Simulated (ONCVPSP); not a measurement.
# Before and after: ONCV potential for Bk (Z = 97)

| Item | Value |
| --- | --- |
| Element | Bk |
| Generator | ONCVPSP 4.0.1 |
| Type | optimised norm-conserving Vanderbilt (ONCV) |
| Functional | Wu-Cohen |
| Relativity | scalar-relativistic |
| Frozen core | [Xe] 4f14 5d10 |
| Valence charge | 19 |
| Reference configuration | 5f9 6s2 6p6 (charge +2) |
| Partial waves | 6s: rc 1.40 bohr, ncon 5, nbas 8, qcut 3.8 1/bohr, 3 projectors, debl 3 Ha; 6p: rc 2.10 bohr, ncon 4, nbas 7, qcut 6.5 1/bohr, 3 projectors, debl 2.9 Ha; d scattering state at 0.07 Ha: rc 1.75 bohr, ncon 4, nbas 7, qcut 4.9 1/bohr, 2 projectors, debl 0.6 Ha; 5f: rc 1.15 bohr, ncon 4, nbas 7, qcut 9.8 1/bohr, 2 projectors, debl 1.8 Ha |
| Local potential | polynomial inside 1.15 bohr (lpopt 5, dvloc0 -1 Ha) |
| Core correction | polynomial model core, fcfact 0.7 |

In the d channel the program set the typed energies aside and used 0.050, 0.650 Ha.

All-electron outer shells of the reference configuration (Wu-Cohen, scalar-relativistic, ld1.x):

| shell | level (eV) | outermost node (bohr) | outermost maximum (bohr) |
| --- | --- | --- | --- |
| 6p | -37.88 | 0.80 | 1.47 |
| 5f | -17.62 | 0.39 | 0.89 |

Change: p: qcut 6.9.

Cutoffs: the cutoffs (Ha) at which the residual kinetic energy of the hardest occupied pseudo-wave falls to 1 and 0.1 mHa per electron; they do not see the model core or the augmentation charge, which bear on the density cutoff. Errors are all-electron minus pseudo energies relative to the spin-unpolarised reference configuration.

Task: Predict the effect on cutoff, ghosts and configuration errors.

Result: The potential gets neither clearly harder nor softer (136 Ha and 159 Ha → 136 Ha and 159 Ha); both files keep a bound ghost (s); the errors of the 4 common tests hardly move.

| quantity | base | changed |
| --- | --- | --- |
| cutoff, loose | 136 Ha | 136 Ha |
| cutoff, tight | 159 Ha | 159 Ha |
| loose cutoff by channel | s 71 Ha, p 14 Ha, f 136 Ha | s 71 Ha, p 15 Ha, f 136 Ha |
| bound ghosts | s | s |
| GHOST(+) flags under 300 eV | s at 10.5 eV, d at 61.8 eV, p at 98.0 eV | s at 10.5 eV, d at 61.8 eV, p at 88.3 eV |
| error for 5f9 6s2 6p6 7s2, meV [ΔE -18.57 eV] | +14 | +14 |
| error for 5f9 6s2 6p6 7s1, meV [ΔE -12.05 eV] | +8.6 | +8.6 |
| error for 5f8 6s2 6p6, meV [ΔE 24.62 eV] | +21 | +18 |
| error for 5f9 6s2 6p6 6d1, meV [ΔE -9.35 eV] | +1.4 | +1.6 |
| s: phases at 1.42 bohr within 0.05 rad from the reference energy up to (Ha; the scan ends near 5) | to the end of the scan | to the end of the scan |
| p: phases at 2.13 bohr within 0.05 rad from the reference energy up to (Ha; the scan ends near 5) | to the end of the scan | to the end of the scan |
| d: phases at 1.77 bohr within 0.05 rad from the reference energy up to (Ha; the scan ends near 5) | 2.2 | 2.2 |
| f: phases at 1.17 bohr within 0.05 rad from the reference energy up to (Ha; the scan ends near 5) | to the end of the scan | to the end of the scan |
| rms error of d²Exc/dni dnj with the model core, mHa | 0.74 | 0.73 |

 A true bound ghost makes a file unfit for plane-wave use even where its test errors are small: the radial tests pick states by their node count and pass the ghost by.

Timing: of two timed runs behind this, the shorter took 14 s of wall time and the longer 15 s, on one thread (processor not recorded).
